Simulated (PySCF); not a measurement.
States of one metal complex from SC-NEVPT2 in the d shell, PySCF, above the ground state:

| 2S+1 | degeneracy | energy / cm⁻¹ | f (electric dipole) |
| --- | --- | --- | --- |
| 2 | 1 | 0 | – |
| 2 | 1 | 532 | 0 |
| 2 | 1 | 5068 | 0 |
| 2 | 1 | 10612 | 0 |
| 2 | 1 | 10628 | 0 |

Q: Which of these complexes, all computed at model or optimised geometries, gave the data?
A. Cu(OH)2 (d9, linear)
B. [TiCl6]3- (d1, octahedral)
C. VBr4 (d1, tetrahedral)
D. [Ru(NCS)6]3- (d5, octahedral)

A: A. Cu(OH)2 (d9, linear) has 2Ag, then 2Bg at 532, 2Ag at 5068 cm⁻¹ (NEVPT2). The others: [TiCl6]3- (d1, octahedral) has 2T2g, then 2Eg at 12595 cm⁻¹ (NEVPT2); [Ru(NCS)6]3- (d5, octahedral) has 2T2g-like, then 2T2g-like at 326, 4T1g-like at 23586 cm⁻¹ (NEVPT2); VBr4 (d1, tetrahedral) has 2A1 (from 2E), then 2B1 (from 2E) at 204, 2E (from 2T2) at 9366 cm⁻¹ (NEVPT2).

The d shell alone is too small an active space for [Ru(NCS)6]3- (an active orbital has only 0.62 squared overlap with the free ion's shell): its levels, fitted parameters, g values and moments show what this model gives and aren't sound predictions.

The d shell alone is too small an active space for VBr4 (charge transfer from the heavy halide to so highly charged an ion is left out): its levels, fitted parameters, g values and moments show what this model gives and aren't sound predictions.

On Cu(OH)2: NEVPT2 lifts 2Bg from 7737 to 10612 cm⁻¹; on the d shell alone such lifts tend to overshoot.

Timing: 4 timed runs behind this (inputs of 5 to 19 atoms) took 1.6 s to 3.6 min of wall time each, on one thread of Arm Neoverse V1 or Arm Neoverse V2. The hosts were shared with other jobs.
